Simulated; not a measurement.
Neutral tennessine, 117 electrons, occupied as [Rn] 5f14 6d9.5 7s2 7p5 7d0.5 (fractional occupations, a model configuration). Calculated with a radial shooting solver on a logarithmic mesh with Libxc functionals: scalar-relativistic Kohn-Sham, Wu-Cohen GGA, spin-polarised, spherical densities, finite nucleus; open shells are filled with parallel spins first (spin-orbit coupling, left out, can overturn this in heavy ions); Fermi nuclear charge, rms radius 6.13 fm (estimated from 0.836 A^(1/3) + 0.57 fm).

Unscreened Slater integrals over Kohn-Sham orbitals (eV). They are taken over the spin-up orbitals.

F0(7d,7d): 2.0844
F2(7d,7d): 0.97973
F4(7d,7d): 0.61868
F0(7d,7p): 2.9149
F2(7d,7p): 0.54272
G1(7d,7p): 0.33892
G3(7d,7p): 0.20889
F0(7d,7s): 2.9486
G2(7d,7s): 0.055753
F0(7d,6d): 2.9639
F2(7d,6d): 0.19506
F4(7d,6d): 0.055576
G0(7d,6d): 0.021443
G2(7d,6d): 0.027964
G4(7d,6d): 0.023478
F0(7p,7p): 9.0950
F2(7p,7p): 4.9655
F0(7p,7s): 10.474
G1(7p,7s): 5.0343
F0(7p,6d): 11.091
F2(7p,6d): 3.8416
G1(7p,6d): 1.5054
G3(7p,6d): 1.2649
F0(7s,7s): 13.264
F0(7s,6d): 14.950
G2(7s,6d): 4.9040
F0(6d,6d): 18.305
F2(6d,6d): 9.8853
F4(6d,6d): 6.7273

Derived for the open shells (J is the average intra-shell exchange parameter used in DFT+U). 6d: Racah B = F2/49 - 5 F4/441 = 0.1255 eV, C = 35 F4/441 = 0.5339 eV, C/B = 4.26, F4/F2 = 0.681, J = (F2 + F4)/14 = 1.187 eV. 7p: J = F2/5 = 0.9931 eV. 7d: Racah B = F2/49 - 5 F4/441 = 0.01298 eV, C = 35 F4/441 = 0.04910 eV, C/B = 3.78, F4/F2 = 0.631, J = (F2 + F4)/14 = 0.1142 eV.

Time and hardware: the run behind this took 0.5 s of wall time on one thread (processor not recorded).
